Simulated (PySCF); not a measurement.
Ground-state electric properties of a mixed set of molecules.

All values: CAM-B3LYP/def2-SVPD (PySCF) at PBE0-D3(BJ)/def2-SVP geometries, gas phase, one conformer each. Core orbitals are frozen in the response; Δα² is half the sum of the squared differences of the principal polarisabilities. The calculation is non-relativistic, for germanium too.

Problem. Rank by HOMO energy, lowest first.
A. `C#CC1=C[C@@]2(C)C=C[C@@H]12`
B. `FCC1=CC=[C]([GeH3])C=C1`
C. `C1C(F)=[C](C(=C)C)[GeH2][CH]=1`
D. `C(/C(C)=C)(=C\C#C)C#C`

Solution. B (-8.73 eV), A (-7.97 eV), D (-7.64 eV), C (-7.43 eV).

Problem. Rank by dipole moment, lowest first.
A. `[CH2:1]=[C:2]([CH3:3])[C:4]1=[C:5]([F:6])[CH:7]=[CH:8][GeH2:9]1` with C1–C2–C4–C5 -179°
B. `[F:1][CH2:2][c:3]1[cH:4][cH:5][c:6]([GeH3:7])[cH:8][cH:9]1` with F1–C2–C3–C4 -90°
C. `[CH:1]#[C:2]/[CH:3]=[C:4](\[C:5]#[CH:6])[C:7](=[CH2:8])[CH3:9]` with C3–C4–C7–C8 180°

Solution. C (0.59 D), A (1.00 D), B (1.70 D).

Problem. Rank by polarisability anisotropy Δα, highest first.
A. `[F:1][CH2:2][c:3]1[cH:4][cH:5][c:6]([GeH3:7])[cH:8][cH:9]1` with F1–C2–C3–C4 -90°
B. `C#CC1=C[C@]2(C)[C@H]1C=C2`
C. `[CH:1]#[C:2]/[CH:3]=[C:4](\[C:5]#[CH:6])[C:7](=[CH2:8])[CH3:9]` with C3–C4–C7–C8 180°
D. `[CH2:1]=[C:2]([CH3:3])[C:4]1=[C:5]([F:6])[CH:7]=[CH:8][GeH2:9]1` with C1–C2–C4–C5 -179°

Solution. C (13.38 Å³), A (9.76 Å³), D (9.29 Å³), B (8.75 Å³).

All values together:

```
                      SMILES  formula  μ (D)  HOMO (eV)  LUMO (eV)  α (Å³)  Δα (Å³)  electrons  α per electron (Å³)  ΔSCF removal energy (eV)
        FCc1cc[c]([GeH3])cc1  C7H9FGe   1.70      -8.73       0.05   16.93     9.76         92                0.184                      9.29
 C#CC1=C[C@@]2(C)C=C[C@@H]12     C9H8   0.66      -7.97      -0.05   14.94     8.75         62                0.241                         –
         C#C/C=C(\C#C)C(=C)C     C9H8   0.59      -7.64      -0.91   17.24    13.38         62                0.278                      8.24
C=C(C)[C]1=C(F)C=[CH][GeH2]1  C7H9FGe   1.00      -7.43      -0.72   17.01     9.29         92                0.185                      7.99
```

Conformers: `[F:1][CH2:2][c:3]1[cH:4][cH:5][c:6]([GeH3:7])[cH:8][cH:9]1` with F1–C2–C3–C4 -90°; `[CH:1]#[C:2]/[CH:3]=[C:4](\[C:5]#[CH:6])[C:7](=[CH2:8])[CH3:9]` with C3–C4–C7–C8 180°; `[CH2:1]=[C:2]([CH3:3])[C:4]1=[C:5]([F:6])[CH:7]=[CH:8][GeH2:9]1` with C1–C2–C4–C5 -179°.

A dash marks a removal energy that wasn't run or isn't settled.

Timing: 4 timed runs behind this (TDDFT CAM-B3LYP/def2-SVPD; inputs of 17 to 18 atoms) took 2.8 to 11 min of wall time each, on one thread of Arm Neoverse N1 or Intel Xeon at 2.5 GHz (where recorded). Some hosts were shared with other jobs.
